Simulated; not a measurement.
Input for the program: R-r2SCAN/def2-TZVPP on BH5O (SMILES B.O), atoms moved off the minimum.

Input:
```yaml
crystal:
  periodic: [false, false, false]
  atoms:
    - {symbol: B, position_ang: [0.87180531, 0.09767758, 0.40706809]}
    - {symbol: H, position_ang: [1.19994968, -1.04595924, 0.44115595]}
    - {symbol: H, position_ang: [1.37819928, 0.74820551, -0.44987431]}
    - {symbol: H, position_ang: [0.60835680, 0.58695929, 1.44961770]}
    - {symbol: O, position_ang: [-0.66094756, -0.18466772, -0.26740196]}
    - {symbol: H, position_ang: [-0.58524417, -0.46784053, -1.15056364]}
    - {symbol: H, position_ang: [-1.07029656, 0.73442407, -0.32657244]}
basis:
  gaussian:
    orbitals: def2-TZVPP
hamiltonian:
  xc: {name: r2SCAN}
scf: {lower_state_search: off}
output: {forces: true}
```

The log:

```
WARN dft: RAYON_NUM_THREADS=1 ignored (pool sized by the plan → 1); use --threads N
Functional definition: r2SCAN
these checks for a lower state are left out or cut short: stability, starts, cluster_reference, orbital_swaps, neighbouring_geometries, increment
integrals: 0.03 GiB planned
615 factors; their error is unknown
mean field: 0.35 GiB planned
mean field evaluation 1: about -2798.7069 eV, gradient 4.9e1 eV
mean field evaluation 2: about -2794.4125 eV, gradient 7.1e1 eV
mean field evaluation 4: about -2803.6800 eV, gradient 2.1e0 eV
mean field evaluation 8: about -2803.6867 eV, gradient 2.5e-2 eV
mean field evaluation 16: about -2803.6867 eV, gradient 1.2e-5 eV
mean field -2803.68674227 eV, -103.0335873714 hartree, gradient 2.8e-6 eV, S^2 0.000000; 0 other end points of the search recorded, 0 dependent functions left out
the calculation of the forces begins
reference -2803.68675348 eV, -103.0335877831 hartree; 9, 9 occupied and 123, 123 virtual orbitals, 615 factors
Total energy: -2803.68675348 eV, -103.0335877831 hartree
Atom 0 at     0.871805     0.097678     0.407068 Å, force    -0.230089    -0.824370    -0.463836 eV/Å
Atom 1 at     1.199950    -1.045959     0.441156 Å, force     0.510608    -0.193572     0.185964 eV/Å
Atom 2 at     1.378199     0.748206    -0.449874 Å, force     0.341240     0.375580    -0.064240 eV/Å
Atom 3 at     0.608357     0.586959     1.449618 Å, force    -0.053920     0.322595     0.314244 eV/Å
Atom 4 at    -0.660948    -0.184668    -0.267402 Å, force    -1.490868     2.761401     1.712254 eV/Å
Atom 5 at    -0.585244    -0.467841    -1.150564 Å, force     0.339767    -0.699308    -1.804580 eV/Å
Atom 6 at    -1.070297     0.734424    -0.326572 Å, force     0.583263    -1.742326     0.120194 eV/Å
Dipole moment:    -0.679814     0.125659    -0.561119 e Å
Checks for a lower state left out: stability, starts, cluster_reference, orbital_swaps, neighbouring_geometries, increment
```

The run converged.

Cost: very roughly 2.5 core-seconds.
